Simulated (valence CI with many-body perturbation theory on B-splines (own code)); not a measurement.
**Mc⁵¹⁺: one-electron terms**

Level of theory: configuration interaction combined with many-body perturbation theory (CI+MBPT): four valence electrons over a frozen Dirac-Fock core [Kr] 4d10 4f14, radial functions for each j: 11 s, 11 p, 10 d, 8 f, 5 g, 2 h, with the one-electron correlation potential Σ1 (screened to all orders), the two-electron term Σ2, the three-electron term Σ3, Breit, model QED; selected single and double excitations, second order for the rest, scaled by the run's own slope (own B-spline code, finite nucleus).

No measured spectrum was set against this ion. As an estimate, large intervals hold to a few tenths of a per cent, small ones and those within an open d or f shell to about a per cent. The list stops below the first excitations out of the core. The start configuration was taken from a lighter ion of the sequence.

These are the spectroscopic orbitals of the CI (the correlating ones are not listed), shaped by the core and the other valence electrons. h is the expectation value of the core's Dirac-Fock operator, without the valence repulsion; Σ1 is computed up to l = 3 at one energy for each symmetry, that of its lowest orbital but kept below the first core excitation, so for empty shells it is not the orbital's own correlation shift; Breit and QED include the response of the core.

```csv
Orbital,h (hartree),Σ1 (cm⁻¹),Breit (cm⁻¹),QED (cm⁻¹),⟨r⟩ (bohr)
5s1/2,-105.23,-29563,31170,21059,0.4022
6s1/2,-65.352,-10525,14424,9976,0.6484
7s1/2,-44.668,-5159,7768,5513,0.9523
8s1/2,-32.484,-2981,4745,3387,1.313
9s1/2,-24.691,-1895,3115,2232,1.730
10s1/2,-19.403,-1285,2157,1549,2.206
5p1/2,-100.8,-30884,47167,5149,0.4037
6p1/2,-63.056,-11007,22035,2445,0.6569
7p1/2,-43.335,-5476,11838,1373,0.9658
8p1/2,-31.644,-3188,7301,851,1.332
9p1/2,-24.128,-2037,4826,564,1.755
10p1/2,-19.007,-1387,3357,393,2.236
5p3/2,-88.337,-20288,18018,5025,0.4640
6p3/2,-56.872,-8215,8925,2525,0.7309
7p3/2,-39.784,-4327,6161,1463,1.054
8p3/2,-29.411,-2601,3882,925,1.435
9p3/2,-22.633,-1698,2606,622,1.873
10p3/2,-17.957,-1174,1834,438,2.369
5d3/2,-81.635,-19295,15991,-505,0.4688
6d3/2,-53.312,-8246,8154,-238,0.7469
7d3/2,-37.671,-4478,4796,-134,1.081
8d3/2,-28.056,-2742,3061,-83.1,1.472
9d3/2,-21.712,-1812,2074,-55.3,1.921
5d5/2,-79.561,-17437,10804,275,0.4828
6d5/2,-52.233,-7580,5488,158,0.7635
7d5/2,-37.033,-4141,3317,98.5,1.100
8d5/2,-27.646,-2545,2114,65.1,1.495
9d5/2,-21.433,-1686,1431,45.1,1.947
5f5/2,-71.491,-16600,6394,-854,0.4831
6f5/2,-48.031,-7344,3454,-452,0.7776
7f5/2,-34.55,-4052,2057,-270,1.128
8f5/2,-26.053,-2509,1332,-174,1.536
5f7/2,-70.888,-15642,3585,-452,0.4884
6f7/2,-47.703,-6885,1835,-236,0.7839
7f7/2,-34.35,-3789,1084,-139,1.136
8f7/2,-25.922,-2345,691,-89.5,1.544
5g7/2,-63.246,,2056,-271,0.4707
6g7/2,-43.907,,1060,-181,0.7795
7g7/2,-32.135,,595,-118,1.144
5g9/2,-63.121,,485,-139,0.4728
6g9/2,-43.813,,212,-97.4,0.7822
7g9/2,-32.07,,110,-64.0,1.147
6h9/2,-42.171,,,,0.7349
6h11/2,-42.135,,,,0.7359
```

Among the shells of the start configuration 5s2 5p2, Σ1 is largest in size for 5p1/2, where it is 0.14 % of h.

Lowest root of each symmetry, sizes in configuration state functions:

```json
{"J": "0", "Parity": "even", "Roots": "1", "Reference": "46", "Variational": "2115", "Second order": "31847", "Change by selected CI (cm⁻¹)": "-7283", "Change by second order (cm⁻¹)": "-4"}
{"J": "1", "Parity": "even", "Roots": "1", "Reference": "102", "Variational": "8355", "Second order": "68677", "Change by selected CI (cm⁻¹)": "-5933", "Change by second order (cm⁻¹)": "-7"}
{"J": "2", "Parity": "even", "Roots": "1", "Reference": "148", "Variational": "10636", "Second order": "146856", "Change by selected CI (cm⁻¹)": "-6170", "Change by second order (cm⁻¹)": "-10"}
{"J": "2", "Parity": "odd", "Roots": "1", "Reference": "150", "Variational": "11529", "Second order": "86663", "Change by selected CI (cm⁻¹)": "-6300", "Change by second order (cm⁻¹)": "-13"}
```

Timing: a run of the calculation behind this took 87 s on one thread of Arm Neoverse V1. The host was shared with other jobs.
